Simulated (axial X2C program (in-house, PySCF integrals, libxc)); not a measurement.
Spin–orbit effects down a group: molecules with Na, CCSD

All values come from calculations with an in-house all-electron X2C program for linear molecules (integrals from PySCF), spin-free (one-electron X2C) or two-component (2c: spin–orbit coupling with atomic mean-field Coulomb and Gaunt terms, which also bring small scalar terms), in Dyall basis sets with cores contracted in-house; open shells are unrestricted.

Basis sets: At dyall-cv3z, Cl dyall-av3z, F dyall-av3z, I dyall-cv3z, Na dyall-cv3z. Frozen shells (counts by l): NaF Na 2s1p, F 1s, 8 electrons correlated; NaCl Cl 2s1p, Na 2s1p, 8 electrons correlated; NaI I 4s3p2d, Na 2s1p, 8 electrons correlated; NaAt At 5s4p3d1f, Na 2s1p, 8 electrons correlated. Coupled cluster in natural virtuals with an MP2 remainder. Where the outer core of a metal is frozen, bonds come out longer and ionisation energies lower.

| molecule | spin-free state | Re (Å) | ωe (cm⁻¹) | De (eV) | 2c state | Re 2c (Å) | ωe 2c (cm⁻¹) | De 2c (eV) |
| --- | --- | --- | --- | --- | --- | --- | --- | --- |
| NaF | M_S = 0, Λ = 0 | 1.947 | 524.1 | 4.75 | Ω = 0 | 1.947 | 524.1 | 4.74 |
| NaCl | M_S = 0, Λ = 0 | 2.394 | 352.9 | 4.06 | Ω = 0 | 2.394 | 352.8 | 4.02 |
| NaI | M_S = 0, Λ = 0 | 2.751 | 252.5 | 3.18 | Ω = 0 | 2.754 | 251.9 | 2.89 |
| NaAt | M_S = 0, Λ = 0 | 2.832 | 233.9 | 2.91 | Ω = 0 | 2.849 | 226.6 | 2.17 |

Each entry is the lowest single determinant of a limited PBE0 search at one distance. De goes to single-determinant-based atoms at the same level (for ions the charge split of lowest energy) and is withheld (n/a) where an atom does not fit its ground term or J level. Main or longest-lived isotopes.

Run times: 8 timed runs behind this (inputs of 2 atoms) took 7.5 to 15 s of wall time each (median 10 s), on one thread of various Arm Neoverse and Intel Xeon processors. The hosts were shared with other jobs, which can slow a run.
